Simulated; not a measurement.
O4+, 4 electrons, occupied as [He] 2s1 2p1 (not the ground configuration).

Method: scalar-relativistic Kohn-Sham, PBE, spin-polarised, spherical densities, finite nucleus; open shells are filled with parallel spins first; Fermi nuclear charge, rms radius 2.6991 fm; computed with a radial shooting solver on a logarithmic mesh with Libxc functionals.

Energy parts (hartree):
part                      energy
total                  -68.01458
kinetic                 68.04497
electron-nucleus      -147.09617
Hartree                 17.18346
exchange-correlation    -6.14685

Orbitals (lengths in bohr, moments of r in powers of bohr; r(max) is where P^2 peaks):
\begin{tabular}{lrrr}
orbital & occ. & eigenvalue (hartree) & r(max) \\ \hline
1s up & 1 & -22.73728 & 0.1289 \\
1s down & 1 & -22.63556 & 0.1289 \\
2s up & 1 & -3.84074 & 0.7806 \\
2p up & 1 & -3.33877 & 0.6708 \\
3s up & 0 & -1.35843 & 2.181 \\
\end{tabular}

The highest occupied level is 2p up at -90.853 eV. The density falls to 0.001 e/bohr^3 at r = 2.12 bohr. Spin moment in Bohr magnetons: 2.

Time and hardware: the calculation behind this took 0.07 s of wall time on one thread (processor not recorded).
